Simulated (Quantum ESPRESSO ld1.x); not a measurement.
Values are calculated unless marked as measured or tabulated.
Problem. The aim is the plutonium ion Pu+ in [Rn] 5f6 7s1. This ld1.x (Quantum ESPRESSO 7.5) run was made with `OMP_NUM_THREADS=1 ld1.x < ld1.in > ld1.out`. Can the result be used? Name any fault.

```
 &input
    zed=94.0,
    iswitch=1,
    rel=1,
    lsd=1,
    dft='PZ',
    config='[Rn] 5f6 7s1 1s1',
    prefix='ld1',
    max_out_wfc=37,
    file_charge='ld1.rho',
 /
```

Output (excerpt):

```
     Program LD1 v.7.5 starts

 %%%%%%%%%%%%%%%%%%%%%%%%%%%%%%%%%%%%%%%%%%%%%%%%%%%%%%%%%%%%%%%%%%%%%%%%%%%%%%
     Error in routine occ_spin (1):
     wrong occupations
 %%%%%%%%%%%%%%%%%%%%%%%%%%%%%%%%%%%%%%%%%%%%%%%%%%%%%%%%%%%%%%%%%%%%%%%%%%%%%%

     stopping ...
```

Solution. No (refused). The line at issue: config='[Rn] 5f6 7s1 1s1'. The program stops in occ_spin with "wrong occupations": the bracketed core already holds 1s. The sound input gives -29556.387 hartree.

Of two timed runs behind this (1 unconverged or failed), the shorter lasted 0.49 s of wall time and the longer 1.1 s, on one thread of Intel Xeon at 2.6 GHz. The hosts were shared with other jobs.
